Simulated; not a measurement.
`O[B](F)[InH2]` + `CC(C)S[SiH3]` → `OB(F)S[SiH3]` + `C[CH](C)[InH2]`  (redistribution)

Gas-phase electronic energies from the program, PBE0-D4/def2-TZVP geometries. CCSD(T)/CBS is the MP2 limit (def2-TZVPP, def2-QZVPP) plus CCSD(T) − MP2 in def2-TZVPP, frozen cores. DFT in def2-TZVPP. B3LYP here is the variant with VWN-RPA as its local correlation; programs differ in this. def2 core potentials past Kr. For In outer-core shells are correlated without core-valence functions, which leaves a few kJ/mol of doubt a bond. One conformer a species, not always the lowest.

`O[B](F)[InH2]`:

Cartesian coordinates in Å:
```
O 1.514 -0.807 1.027
B 0.671 0.203 0.718
F 0.863 1.320 1.420
In -1.018 0.269 -0.819
H 1.375 -1.609 0.522
H -0.762 0.799 -2.446
H -2.643 -0.175 -0.422
```

`CC(C)S[SiH3]`:

Cartesian coordinates in Å:
```
C -1.393 -0.424 0.071
C -0.144 0.319 0.504
C -0.474 1.614 1.224
S 0.930 0.752 -0.926
Si 1.713 -1.153 -1.442
H -1.984 0.187 -0.615
H -2.011 -0.657 0.944
H -1.156 -1.362 -0.434
H 0.455 -0.314 1.164
H -1.097 1.405 2.098
H 0.429 2.127 1.557
H -1.029 2.290 0.568
H 2.774 -0.898 -2.447
H 0.698 -2.070 -2.027
H 2.287 -1.817 -0.240
```

`OB(F)S[SiH3]`:

Cartesian coordinates in Å:
```
O 1.058 1.114 0.332
B 1.478 -0.123 -0.021
F 2.781 -0.392 -0.086
S 0.310 -1.448 -0.416
Si -1.528 -0.373 -0.123
H 1.779 1.724 0.515
H -1.657 0.094 1.277
H -2.588 -1.367 -0.421
H -1.633 0.771 -1.059
```

`C[CH](C)[InH2]`:

Cartesian coordinates in Å:
```
C -0.068 -1.436 0.378
C 0.407 -0.120 -0.225
C 0.850 0.851 0.863
In -1.160 0.780 -1.446
H 0.712 -1.880 1.011
H -0.949 -1.295 1.012
H -0.325 -2.179 -0.383
H 1.254 -0.318 -0.888
H 0.022 1.121 1.527
H 1.262 1.780 0.457
H 1.629 0.402 1.493
H -0.950 1.181 -3.118
H -2.683 1.113 -0.682
```

```
             level  ΔE (kJ/mol)  difference from CCSD(T)/CBS
            PBE-D4        -75.8                          8.6
           PBE0-D4        -78.9                          5.5
          B3LYP-D4        -79.2                          5.2
           ωB97X-V        -78.5                          5.9
           ωB97M-V        -79.6                          4.8
               PBE        -76.5                          7.9
            r2SCAN        -83.9                          0.5
              PBE0        -79.7                          4.7
     HF/def2-TZVPP        -84.4                          0.0
    MP2/def2-TZVPP        -88.7                         -4.3
SCS-MP2/def2-TZVPP        -85.7                         -1.3
CCSD(T)/def2-TZVPP        -83.4                          1.0
     HF/def2-QZVPP        -83.9                          0.5
    MP2/def2-QZVPP        -89.1                         -4.7
      HF/CBS(def2)        -83.9                          0.5
    CCSD/CBS(def2)        -84.9                         -0.5
       CCSD(T)/CBS        -84.4                            0
```

Largest T1 diagnostic among the species: 0.014.

From PBE to PBE0 (25 % exact exchange), in def2-TZVPP and without D4, ΔE moves by −3.2 kJ/mol.

CCSD(T)/CBS has its own doubt, a few kJ/mol and more with outer-core shells, so smaller differences from it don't rank the levels.

Wall times of runs on species here (7 to 15 atoms): PBE0-D4/def2-TZVPP single point (4 runs), 1.9 to 7 s each on 2 to 4 threads, plus one NVIDIA H100 GPU for one of the runs; B3LYP-D4/def2-TZVPP single point (4 runs), 3 to 13 s each on 2 to 4 threads, plus one NVIDIA H100 GPU for one of the runs; wB97M-V/def2-TZVPP single point (4 runs), 3.6 to 24 s each on 2 to 4 threads, plus one NVIDIA H100 GPU for one of the runs; MP2/def2-QZVPP single point (4 runs), 4 to 15 s each on 2 to 4 threads, plus one NVIDIA H100 GPU for 2 of the runs; PBE0-D4/def2-TZVP relaxation (4 runs), 18 to 79 s each on 2 to 4 threads, plus one NVIDIA H100 GPU for one of the runs; PBE0-D4/def2-TZVP vibrational analysis (2 runs), 1.9 to 10 min each on 2 threads. They ran on various AMD EPYC and Arm Neoverse processors (where recorded). Some hosts and some GPUs were shared, so the times are rough. The program was a development build.
